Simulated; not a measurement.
C2H8Si, singlet, geometry from GFN2-xTB; the program with HF/3-21G.

A correct input:

The program was given this input:
Input:
```yaml
crystal:
  periodic: [false, false, false]
  atoms:
    - {symbol: Si, position_ang: [0.03546107, -0.43348006, -0.37037273]}
    - {symbol: C, position_ang: [1.45753028, 0.73873281, 0.08712166]}
    - {symbol: C, position_ang: [-1.52290395, 0.06040205, 0.59567275]}
    - {symbol: H, position_ang: [0.40740896, -1.81447085, -0.03255476]}
    - {symbol: H, position_ang: [-0.23071309, -0.34547884, -1.81294296]}
    - {symbol: H, position_ang: [1.21576604, 1.77029475, -0.15390745]}
    - {symbol: H, position_ang: [2.36525377, 0.48151727, -0.45044984]}
    - {symbol: H, position_ang: [1.68282158, 0.69510725, 1.14919776]}
    - {symbol: H, position_ang: [-2.35613024, -0.59304426, 0.35515928]}
    - {symbol: H, position_ang: [-1.82783780, 1.07758693, 0.36542227]}
    - {symbol: H, position_ang: [-1.36078226, 0.00239943, 1.66852748]}
basis:
  gaussian:
    orbitals: 3-21G.json
hamiltonian:
  xc: hf
```
The basis file holds 3-21G in the JSON format of the Basis Set Exchange.

It converges to -367.36480 Eh.

Edit:
Input:
```diff
   gaussian:
-    orbitals: 3-21G.json
+    orbitals_basis: 3-21G.json
 hamiltonian:
```

Predict the outcome of the edited job.

A key is misspelt. The program stops before any SCF cycle: `Error: YAML parse error: error: line 17 column 5: unknown field 'orbitals_basis', expected one of orbitals, fitting, final_grid, nuclear_model, ghost_atoms, point_charges, symmetry_tolerance_ang, pivot_positions_ang, initial_orbitals, maximum_overlap, occupati`.

Edit:
```diff
   xc: hf
+magnetization: {spin_polarized: true, initial_magnetization: 1}
```

Predict the outcome of the edited job.

initial_magnetization was given the multiplicity, not the unpaired electrons. The program stops before any SCF cycle: `Error: a molecule whose nuclei and cores have a total charge of 34 cannot have a net charge of 0 together with 1 unpaired electrons`.

Edit:
Input:
```diff
   atoms:
-    - {symbol: Si, position_ang: [0.03546107, -0.43348006, -0.37037273]}
-    - {symbol: C, position_ang: [1.45753028, 0.73873281, 0.08712166]}
-    - {symbol: C, position_ang: [-1.52290395, 0.06040205, 0.59567275]}
-    - {symbol: H, position_ang: [0.40740896, -1.81447085, -0.03255476]}
-    - {symbol: H, position_ang: [-0.23071309, -0.34547884, -1.81294296]}
-    - {symbol: H, position_ang: [1.21576604, 1.77029475, -0.15390745]}
-    - {symbol: H, position_ang: [2.36525377, 0.48151727, -0.45044984]}
-    - {symbol: H, position_ang: [1.68282158, 0.69510725, 1.14919776]}
-    - {symbol: H, position_ang: [-2.35613024, -0.59304426, 0.35515928]}
-    - {symbol: H, position_ang: [-1.82783780, 1.07758693, 0.36542227]}
-    - {symbol: H, position_ang: [-1.36078226, 0.00239943, 1.66852748]}
+    - {symbol: Si, position_ang: [0.06701171, -0.81915859, -0.69990302]}
+    - {symbol: C, position_ang: [2.75433305, 1.39600269, 0.16463608]}
+    - {symbol: C, position_ang: [-2.87787138, 0.11414333, 1.12565836]}
+    - {symbol: H, position_ang: [0.76989136, -3.42885297, -0.06151958]}
+    - {symbol: H, position_ang: [-0.43598455, -0.65286039, -3.42596567]}
+    - {symbol: H, position_ang: [2.29746485, 3.34537224, -0.29084293]}
+    - {symbol: H, position_ang: [4.46968184, 0.90993576, -0.85122683]}
+    - {symbol: H, position_ang: [3.18007190, 1.31356233, 2.17166903]}
+    - {symbol: H, position_ang: [-4.45244087, -1.12069123, 0.67115377]}
+    - {symbol: H, position_ang: [-3.45411284, 2.03634417, 0.69054801]}
+    - {symbol: H, position_ang: [-2.57150579, 0.00453427, 3.15305997]}
 basis:
```

Predict the outcome of the edited job.

Coordinates in bohr were typed under position_ang. The run ends without an error, but with the wrong result: -365.85078 Eh against -367.36480 Eh for the correct input (950.1 kcal/mol).

Edit:
Input:
```diff
-    - {symbol: H, position_ang: [-1.36078226, 0.00239943, 1.66852748]}
+    - {symbol: H, position_ang: [-1.47426744, 0.04300126, 0.91752917]}
 basis:
```

What happens when this is run?

Two atoms were placed far too close. The run ends without an error, but with the wrong result: -364.40112 Eh against -367.36480 Eh for the correct input (2.96 Eh).
